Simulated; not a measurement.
`C[O][Ga]([CH3])[F]` + H₂S → `[CH3][Ga]([F])[SH]` + CH₃OH  (ligand exchange at a Ga–O bond)

Computed with an electronic-structure code on PBE0-D4/def2-TZVP structures; ΔE is electronic, products minus reactants. CCSD(T)/CBS adds triple-zeta CCSD(T) − MP2 to the extrapolated MP2 energy (def2 sets, frozen cores). This one scheme is used for every species. Functionals use def2-TZVPP. B3LYP here is the variant with VWN-RPA as its local correlation; programs differ in this. HSE06 is defined as in plane-wave codes. For Ga outer-core shells are correlated without core-valence functions, which leaves a few kJ/mol of doubt a bond. Scalar relativity is left out up to krypton. Each species was taken in one conformer, which may not be the lowest.

```
             level  ΔE (kJ/mol)  difference from CCSD(T)/CBS
           BLYP-D4        -34.5                          4.0
          HSE06-D4        -46.5                         -8.0
      CAM-B3LYP-D4        -33.7                          4.8
           ωB97X-V        -36.5                          2.0
           ωB97M-V        -39.5                         -1.0
            B2PLYP        -35.8                          2.7
          PBE-QIDH        -42.5                         -4.0
              BLYP        -36.3                          2.2
             B3LYP        -38.8                         -0.3
           LC-ωPBE        -39.2                         -0.7
  CCSD(T)/def2-SVP        -26.7                         11.8
    MP2/def2-TZVPP        -35.1                          3.4
SCS-MP2/def2-TZVPP        -32.1                          6.4
   CCSD/def2-TZVPP        -33.8                          4.7
    MP2/def2-QZVPP        -37.2                          1.3
SCS-MP2/def2-QZVPP        -34.2                          4.3
       CCSD(T)/CBS        -38.5                            0
```

Largest T1 diagnostic among the species: 0.014.

Leaving LDA and LC-ωPBE aside and taking each functional with its dispersion term where it has one, the values spread over 12.9 kJ/mol, from HSE06-D4 to CAM-B3LYP-D4. LDA lies +3.8 kJ/mol from PBE without D4. From BLYP to BHLYP (50 % exact exchange), in def2-TZVPP and without D4, ΔE moves by −3.2 kJ/mol. In def2-TZVPP, CCSD(T) changes the Hartree–Fock value by +5.3 kJ/mol (the triples alone add +0.1 kJ/mol) and MP2 changes it by +3.9 kJ/mol.

CCSD(T)/CBS has its own doubt, a few kJ/mol and more with outer-core shells, so smaller differences from it don't rank the levels.

Wall-clock times of runs on species here (3 to 11 atoms): BLYP-D4/def2-TZVPP single point (4 runs), 0.2 to 3.6 s each on 2 to 4 threads; CAM-B3LYP-D4/def2-TZVPP single point (4 runs), 0.25 to 7.5 s each on 2 to 4 threads; LC-wPBE/def2-TZVPP single point (2 runs), 2.2 to 4.8 s each on 2 to 4 threads; CCSD(T)/def2-TZVPP single point (4 runs), 0.3 to 82 s each on 2 to 4 threads, plus one NVIDIA H100 GPU for one of the runs; PBE0-D4/def2-TZVP relaxation (4 runs), 0.6 to 90 s each on 2 to 4 threads, plus one NVIDIA H100 GPU for one of the runs; PBE0-D4/def2-TZVP vibrational analysis (4 runs), 2.9 to 93 s each on 2 to 4 threads, plus one NVIDIA H100 GPU for one of the runs. They ran on AMD EPYC 7R13 or Arm Neoverse V1 (where recorded). Some hosts and some GPUs were shared, and the program was a development build.
